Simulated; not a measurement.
Program: an electronic-structure code.

Input file:

```yaml
crystal:
  periodic: [false, false, false]
  atoms:
    - { symbol: "N", position_ang: [-1.399163, -0.968244, 0.432746] }
    - { symbol: C, position_ang: [-0.358995, -0.303585, 0.186263] }
    - { symbol: Se, position_ang: [0.647501, 0.354207, 1.704706] }
    - { symbol: Se, position_ang: [0.298723, 0.0705, -1.625305] }
    - { symbol: H, position_ang: [-1.932828, -1.224123, -0.403926] }
    - { symbol: H, position_ang: [1.881636, 0.6405, 0.949727] }
    - { symbol: H, position_ang: [-1.249163, -0.868244, 0.432746] }
basis:
  gaussian: { orbitals: def2-SVP }
hamiltonian:
  xc: b3lyp
neb:
  order_check: false
  images: 8
  f_tol: 0.05
  max_iterations: 8
  initial_path: idpp
  climbing: false
  final_atoms:
    - { symbol: "N", position_ang: [-1.34694014, -1.04569973, 0.41822034] }
    - { symbol: C, position_ang: [-0.37104023, -0.28403025, 0.18963204] }
    - { symbol: Se, position_ang: [0.88525872, -0.00566422, 1.63622391] }
    - { symbol: Se, position_ang: [-0.07726109, 0.63982838, -1.5177463] }
    - { symbol: H, position_ang: [-1.93494532, -1.21919584, -0.40265181] }
    - { symbol: H, position_ang: [1.51178918, 1.19702835, 1.05692611] }
    - { symbol: H, position_ang: [1.39433788, 0.64973331, -1.4263063] }
```

Command:

```bash
$ dft run input.yaml --threads 2 --pin off --max-ram 3072MiB --backend cpu --events-out ev --progress --plain --runs-dir out
```

**Question.** Is this a sound run?

**Answer.** The last atom was typed 0.18 Å from the first. The program accepted the input, but its numbers aren't properties of this system. The calculation hadn't finished when its time ran out.

```
WARN: NEB end point (image 0): max|allowed force component| = 1.931e3 eV/Å (the criterion of neb.relax_end_points is 1.000e-2). That is over neb.f_tol: it is no minimum, so the barrier can be far off. Relax it first
NEB end point (image 9): max|allowed force component| = 3.237e-3 eV/Å (the criterion of neb.relax_end_points is 1.000e-2)
NEB iter   1: max|band force component| = 6.445e1 eV/Å  barrier→ = 0.0000 eV  barrier← = 263.8189 eV  Δτ_max = 0.2000 Å  (291 SCF iters)
NEB iter   2: max|band force component| = 5.219e0 eV/Å  barrier→ = 0.0000 eV  barrier← = 263.8189 eV  Δτ_max = 0.2000 Å  (275 SCF iters)
NEB iter   3: max|band force component| = 4.242e0 eV/Å  barrier→ = 0.0000 eV  barrier← = 263.8189 eV  Δτ_max = 0.1994 Å  (263 SCF iters)
Error: SIGTERM received: run cancelled behind 323 evaluations of the mean field
```

Time and hardware: the B3LYP/def2-SVP path search behind this (7 atoms in its input) was stopped at its time limit after 91 s of wall time on 2 threads of Arm Neoverse V1, with a peak memory of 0.27 GiB. The host was shared, and the program was a development build.
